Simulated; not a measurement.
Reactions of C$_{3}$H$_{8}$OZn (`C[CH](C)[Zn][OH]`).

Isolated molecules relaxed with PBE0-D4/def2-TZVP; ΔE leaves out vibrations. CBS: MP2 limit from def2 TZ/QZ plus the TZ coupled-cluster correction, frozen cores. This one scheme is used for every species. Triplets are unrestricted, without spin–orbit coupling. Elements past krypton have def2 core potentials. For Br, In outer-core shells are correlated without core-valence functions, which leaves a few kJ/mol of doubt a bond. Scalar relativity is left out up to krypton. Each species was taken in one conformer, which may not be the lowest.

(1) Order these by ΔE at CCSD(T)/CBS, lowest first. (An estimate is asked.)
A. `C[CH](C)[Zn][OH]` + `O[SiH](O)Br` → `CO[SiH](O)Br` + `C[CH2][Zn][OH]`
B. `C[CH](C)[Zn][OH]` + `[CH3][In]([NH2])[Cl]` → `C[NH][In]([CH3])[Cl]` + `C[CH2][Zn][OH]`
C. `C[CH](C)[Zn][OH]` + H₂S → `[OH][Zn][SH]` + `CCC`
D. `C[CH](C)[Zn][OH]` + NH₃ → `[NH2][Zn][OH]` + `CCC`
E. `C[CH](C)[Zn][OH]` + `C[NH][ZnH]` → `C[N](C)[ZnH]` + `C[CH2][Zn][OH]`
F. `C[CH](C)[Zn][OH]` + `[SiH3]N[SiH3]` → `[OH][Zn][N]([SiH3])[SiH3]` + `CCC`
G. `C[CH](C)[Zn][OH]` + CH₃SH → `C[S][Zn][OH]` + `CCC`
H. `C[CH](C)[Zn][OH]` → `[CH2]` (triplet) + `C[CH2][Zn][OH]`

Largest T1 diagnostic: 0.017, for `[NH2][Zn][OH]`.

Results:

(1) C (-30.6 kcal/mol), G (-27.6 kcal/mol), F (-17.3 kcal/mol), D (-10.7 kcal/mol), E (+5.3 kcal/mol), B (+8.4 kcal/mol), A (+11.1 kcal/mol), H (+102.2 kcal/mol).

Wall times of runs on species here (3 to 13 atoms): PBE0-D4/def2-TZVP relaxation (18 runs), 0.6 s to 1.7 min each on 2 to 4 threads, plus one NVIDIA H100 GPU for 2 of the runs; PBE0-D4/def2-TZVP vibrational analysis (15 runs), 1.9 s to 5.4 min each on 2 to 4 threads. They ran on various AMD EPYC, Arm Neoverse and Intel Xeon processors (where recorded). Some hosts and some GPUs were shared, and the program was a development build.
